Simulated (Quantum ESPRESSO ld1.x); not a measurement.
ld1.x (Quantum ESPRESSO 7.5) input

```
 &input
    atom='Am',
    iswitch=1,
    rel=1,
    lsd=1,
    dft='SLA-VWN',
    config='[Kr] 4d10 4f5',
    verbosity='high',
    prefix='ld1',
    max_out_wfc=37,
    file_charge='ld1.rho',
 /
```

Output (excerpt):

```
     Program LD1 v.7.5 starts

     --------------------------- All-electron run ----------------------------

     scalar relativistic calculation

     atomic number is 95.00
     dft =SLA-VWN   lsd =1 sic =0 latt =0  beta=0.20 tr2=1.0E-14
     Exchange-correlation= SLA-VWN
                           (   1   2   0   0   0   0   0)
     mesh =2145 r(mesh) =  99.29777 a.u. xmin = -8.00 dx = 0.00800
     1 Ry =  13.60569312 eV, c = 137.03599908

     n l     nl                  e(Ry)          e(Ha)          e(eV)
     1 0     1S 1( 1.00)   -9367.624130097   -4683.812065048-127453.0192057
     2 0     2S 1( 1.00)   -1885.029606652    -942.514803326 -25647.1343559
     2 1     2P 1( 3.00)   -1571.492620828    -785.746310414 -21381.2463440
     3 0     3S 1( 1.00)    -581.788453575    -290.894226787  -7915.6351618
     3 1     3P 1( 3.00)    -495.231094022    -247.615547011  -6737.9622902
     4 0     4S 1( 1.00)    -240.951659275    -120.475829638  -3278.3143336
     4 1     4P 1( 3.00)    -210.928131038    -105.464065519  -2869.8234219
     3 2     3D 1( 5.00)    -424.798613133    -212.399306566  -5779.6795694
     4 2     4D 1( 5.00)    -183.425584479     -91.712792240  -2495.6322133
     4 3     4F 1( 5.00)    -157.094141418     -78.547070709  -2137.3746796
     1 0     1S 2( 1.00)   -9367.625601312   -4683.812800656-127453.0392225
     2 0     2S 2( 1.00)   -1884.990816190    -942.495408095 -25646.6065847
     2 1     2P 2( 3.00)   -1571.456926667    -785.728463333 -21380.7607002
     3 0     3S 2( 1.00)    -581.157450716    -290.578725358  -7907.0499306
     3 1     3P 2( 3.00)    -494.561917645    -247.280958823  -6728.8576818
     4 0     4S 2( 1.00)    -240.093256160    -120.046628080  -3266.6351642
     4 1     4P 2( 3.00)    -210.135960470    -105.067980235  -2859.0453923
     3 2     3D 2( 5.00)    -424.266366142    -212.133183071  -5772.4379801
     4 2     4D 2( 5.00)    -182.639789684     -91.319894842  -2484.9409305
     4 3     4F 2( 0.00)    -156.166693162     -78.083346581  -2124.7561032

     final scf error:  1.9E-15 reached in  42 iterations

     Etot =  -58367.959517 Ry,  -29183.979758 Ha, -794136.545402 eV
     Total magnetization:    5.00 Bohr mag.

     Ekin =   70169.400549 Ry,   35084.700275 Ha,  954703.330495 eV
     Encl = -141686.128588 Ry,  -70843.064294 Ha,-1927737.985357 eV
     Eh   =   13964.841385 Ry,    6982.420692 Ha,  190001.346392 eV
     Exc  =    -816.072862 Ry,    -408.036431 Ha,  -11103.236931 eV
```

Run on one thread of a shared host, so times are rough (Intel(R) Xeon(R) Processor @ 2.60GHz): 0.98 s of CPU time, 1 s wall, 42 iterations on 2145 mesh points.
